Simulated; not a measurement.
Bk54+, configuration [Kr] 4d7. All-electron calculation, scalar-relativistic Kohn-Sham, exchange-only LDA, spin-polarised, spherical densities, point nucleus; open shells are filled with parallel spins first (spin-orbit coupling, left out, can overturn this in heavy ions). Program: a radial shooting solver on a logarithmic mesh with Libxc functionals.

Normalised radial functions P(r) = r R(r), r in bohr:

r	4p up	4p down
0.0005831	0.0065	0.0065
0.0006575	0.0079	0.0079
0.0007413	0.0095	0.0095
0.0008291	0.0114	0.0114
0.0009349	0.0138	0.0138
0.001054	0.0166	0.0166
0.001188	0.0201	0.0201
0.00134	0.0243	0.0243
0.001511	0.0293	0.0293
0.001703	0.0354	0.0353
0.001921	0.0426	0.0426
0.002148	0.0508	0.0507
0.002422	0.0611	0.0611
0.002731	0.0735	0.0735
0.003079	0.0884	0.0883
0.003472	0.1060	0.1060
0.003914	0.1270	0.1269
0.004413	0.1518	0.1517
0.004976	0.1809	0.1808
0.005566	0.2126	0.2125
0.006275	0.2519	0.2517
0.007075	0.2972	0.2970
0.007978	0.3489	0.3487
0.008995	0.4073	0.4071
0.01014	0.4724	0.4721
0.01143	0.5436	0.5433
0.01289	0.6198	0.6194
0.01442	0.6937	0.6933
0.01626	0.7731	0.7726
0.01833	0.8486	0.8481
0.02067	0.9146	0.9140
0.0233	0.9639	0.9633
0.02628	0.9881	0.9874
0.02963	0.9772	0.9765
0.0334	0.9211	0.9204
0.03736	0.8197	0.8191
0.04212	0.6518	0.6512
0.0475	0.4200	0.4194
0.05355	0.1285	0.1281
0.06038	-0.2089	-0.2092
0.06808	-0.5673	-0.5673
0.07676	-0.9097	-0.9095
0.08654	-1.1896	-1.1891
0.0968	-1.3490	-1.3482
0.1091	-1.3653	-1.3642
0.1231	-1.1884	-1.1870
0.1387	-0.8096	-0.8079
0.1564	-0.2551	-0.2532
0.1764	0.4106	0.4125
0.1989	1.0915	1.0930
0.2242	1.6776	1.6783
0.2508	2.0519	2.0516
0.2828	2.2093	2.2083
0.3188	2.1086	2.1077
0.3595	1.8007	1.8004
0.4053	1.3769	1.3775
0.457	0.9386	0.9400
0.5152	0.5659	0.5675
0.5809	0.2985	0.2999
0.6498	0.1440	0.1449
0.7326	0.0564	0.0569
0.826	0.0184	0.0186
0.9314	0.0049	0.0050

4p up: eigenvalue -3711.5 eV, 2 radial nodes at r = 0.0561, 0.164 bohr, <r> = 0.291 bohr, 90 % of the charge inside 0.416 bohr. 4p down: eigenvalue -3701.3 eV, 2 radial nodes at r = 0.0561, 0.164 bohr, <r> = 0.291 bohr, 90 % of the charge inside 0.416 bohr.

Cost: the run behind this took 0.19 s on one thread (processor not recorded).
